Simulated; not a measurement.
Reaction (cleavage of the B–Al bond): `[BH2][AlH][O][SiH3]` + `FC1N[SiH2]1` → `BN1[SiH2]C1F` + `[AlH2][O][SiH3]`

Gas-phase electronic energies from the program, PBE0-D4/def2-TZVP geometries. CBS: MP2 limit from def2 TZ/QZ plus the TZ coupled-cluster correction, frozen cores. DFT in def2-TZVPP. One conformer a species, not always the lowest.

```
              species  PBE-D4 energy (Eh)
`[BH2][AlH][O][SiH3]`          -635.27218
        `FC1N[SiH2]1`          -484.29486
       `BN1[SiH2]C1F`          -509.73082
    `[AlH2][O][SiH3]`          -609.89767
```

Question: Work out ΔE.

Answer: ΔE = (-509.73082) + (-609.89767) − (-635.27218) − (-484.29486) = -0.06145 Eh = -38.6 kcal/mol. CCSD(T)/CBS gives -39.2 kcal/mol.

Largest T1 diagnostic among the species: 0.014.

The D4 term adds −0.8 kcal/mol with B3LYP and −0.4 kcal/mol with PBE0; it sums over pairs of atoms, weighted by their polarisabilities, and B3LYP, whose exchange is more repulsive, gets the larger term.

B3LYP here is the variant with VWN-RPA as its local correlation; programs differ in this.

Wall-clock times of runs on species here (8 to 10 atoms): PBE-D4/def2-TZVPP single point (4 runs), 0.85 to 3.1 s each; PBE0-D4/def2-TZVP vibrational analysis (3 runs), 22 s to 2.2 min each. They ran on 2 to 4 threads of various Arm Neoverse and Intel Xeon processors. The hosts were shared, so the times are rough. The program was a development build.
